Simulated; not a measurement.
Results of a calculation; reference values are marked as such.
No+, 101 electrons, occupied as [Rn] 5f14 7s0.5 6d0.5 (fractional occupations, a model configuration).

Level of theory: Dirac Kohn-Sham, PBE, spin-unpolarised, spherical densities, point nucleus; open shells fill j = l - 1/2 first (a radial shooting solver on a logarithmic mesh with Libxc functionals).

Energy parts (hartree):
total: -36811.7487
kinetic: 48536.1849
electron-nucleus: -98260.3715
Hartree: 13496.5276
exchange-correlation: -584.0897

Orbitals (lengths in bohr, moments of r in powers of bohr):
| orbital | occ. | eigenvalue (hartree) | <r^2> | <r> | <1/r> |
|---|---|---|---|---|---|
| 1s1/2 | 2 | -5512.607 | 0.0001916 | 0.01157 | 151.4 |
| 2s1/2 | 2 | -1072.437 | 0.002774 | 0.04770 | 39.23 |
| 2p1/2 | 2 | -1036.565 | 0.001864 | 0.03802 | 38.99 |
| 2p3/2 | 4 | -797.6982 | 0.003020 | 0.04974 | 25.71 |
| 3s1/2 | 2 | -279.2557 | 0.01808 | 0.1251 | 14.02 |
| 3p1/2 | 2 | -263.1258 | 0.01608 | 0.1168 | 13.87 |
| 3p3/2 | 4 | -206.6018 | 0.02210 | 0.1377 | 10.34 |
| 3d3/2 | 4 | -182.4944 | 0.01636 | 0.1180 | 10.24 |
| 3d5/2 | 6 | -171.8387 | 0.01792 | 0.1240 | 9.621 |
| 4s1/2 | 2 | -75.27550 | 0.08222 | 0.2695 | 5.998 |
| 4p1/2 | 2 | -67.82824 | 0.08105 | 0.2665 | 5.870 |
| 4p3/2 | 4 | -52.34722 | 0.1064 | 0.3060 | 4.662 |
| 4d3/2 | 4 | -40.97229 | 0.1031 | 0.2991 | 4.491 |
| 4d5/2 | 6 | -38.26481 | 0.1107 | 0.3103 | 4.271 |
| 4f5/2 | 6 | -23.27540 | 0.09902 | 0.2921 | 4.038 |
| 4f7/2 | 8 | -22.51444 | 0.1025 | 0.2974 | 3.956 |
| 5s1/2 | 2 | -17.54794 | 0.3329 | 0.5454 | 2.728 |
| 5p1/2 | 2 | -14.45429 | 0.3539 | 0.5611 | 2.609 |
| 5p3/2 | 4 | -10.37966 | 0.4657 | 0.6439 | 2.143 |
| 5d3/2 | 4 | -5.95088 | 0.5581 | 0.7008 | 1.923 |
| 5d5/2 | 6 | -5.35496 | 0.6039 | 0.7289 | 1.833 |
| 5f5/2 | 6 | -0.49198 | 1.336 | 1.037 | 1.302 |
| 5f7/2 | 8 | -0.40630 | 1.476 | 1.083 | 1.254 |
| 6s1/2 | 2 | -2.57495 | 1.632 | 1.207 | 1.123 |
| 6p1/2 | 2 | -1.65739 | 2.054 | 1.349 | 0.9913 |
| 6p3/2 | 4 | -1.05128 | 3.090 | 1.651 | 0.7815 |
| 6d3/2 | 0.5 | -0.22437 | 10.78 | 2.985 | 0.4358 |
| 6d5/2 | 0 | -0.20286 | 12.74 | 3.247 | 0.3984 |
| 7s1/2 | 0.5 | -0.35210 | 13.34 | 3.440 | 0.3637 |

The highest occupied level is 6d3/2 at -6.105 eV. Summed over all electrons, <r^2> = 64.30 bohr^2, which gives a Langevin (diamagnetic) susceptibility term of -50.9 x 10^-6 cm^3/mol.

Run time: the run behind this took 0.34 s on one thread (processor not recorded).
